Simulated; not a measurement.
Results of a calculation; reference values are marked as such.
Rn I, configuration [Rn] (the NIST ground configuration).

Code: a radial shooting solver on a logarithmic mesh with Libxc functionals. Model: scalar-relativistic Kohn-Sham, LDA (Slater exchange, Perdew-Wang correlation), spin-polarised, spherical densities, finite nucleus; Fermi nuclear charge, rms radius 5.6915 fm; hard spherical wall at 2 bohr.

Energy parts (Ry):
total: -47021.4173
kinetic: 54111.0256
electron-nucleus: -118696.8624
Hartree: 18389.9994
exchange-correlation: -825.5800

Orbitals (lengths in bohr, moments of r in powers of bohr; r(90%) holds 90 % of the orbital's charge):
| orbital | occ. | eigenvalue (Ry) | <1/r> | r(90%) | <r^2> | <r> |
|---|---|---|---|---|---|---|
| 1s | 2 | -7230.818 | 109.1 | 0.0277 | 0.0003157 | 0.01505 |
| 2s | 2 | -1311.496 | 25.68 | 0.0986 | 0.004759 | 0.06330 |
| 2p | 6 | -1112.032 | 22.17 | 0.0948 | 0.004122 | 0.05802 |
| 3s | 2 | -316.8317 | 9.504 | 0.240 | 0.03054 | 0.1633 |
| 3p | 6 | -260.4139 | 8.499 | 0.248 | 0.03201 | 0.1661 |
| 3d | 10 | -206.1009 | 7.944 | 0.233 | 0.02655 | 0.1507 |
| 4s | 2 | -70.83134 | 4.115 | 0.512 | 0.1442 | 0.3575 |
| 4p | 6 | -52.38286 | 3.669 | 0.554 | 0.1665 | 0.3828 |
| 4d | 10 | -32.05794 | 3.304 | 0.595 | 0.1852 | 0.4007 |
| 4f | 14 | -9.89142 | 2.926 | 0.650 | 0.2022 | 0.4122 |
| 5s | 2 | -9.56493 | 1.746 | 1.12 | 0.6904 | 0.7857 |
| 5p | 6 | -4.38971 | 1.496 | 1.28 | 0.8839 | 0.8899 |
| 5d | 10 | 1.45078 | 1.237 | 1.46 | 1.177 | 1.032 |
| 6s | 2 | 5.03628 | 1.094 | 1.67 | 1.738 | 1.258 |
| 5f | 0 | 7.32200 | 1.036 | 1.60 | 1.517 | 1.181 |
| 6p | 6 | 7.97606 | 1.130 | 1.70 | 1.753 | 1.252 |
| 6d | 0 | 12.43090 | 1.207 | 1.72 | 1.676 | 1.206 |
| 7s | 0 | 21.58916 | 1.303 | 1.77 | 1.678 | 1.202 |

The highest occupied level is 6p at 108.52 eV. The configuration is held as typed, so some empty levels lie below it. The pressure on the wall is 34200 GPa. The electron density at the nucleus is 4.077e+06 e/bohr^3 (large components only). The density falls to 0.001 e/bohr^3 at r = 1.98 bohr. Summed over all electrons, <r^2> = 38.97 bohr^2, which gives a Langevin (diamagnetic) susceptibility term of -30.9 x 10^-6 cm^3/mol.

Timing: the calculation behind this needed 0.25 s of wall time on one thread (processor not recorded).
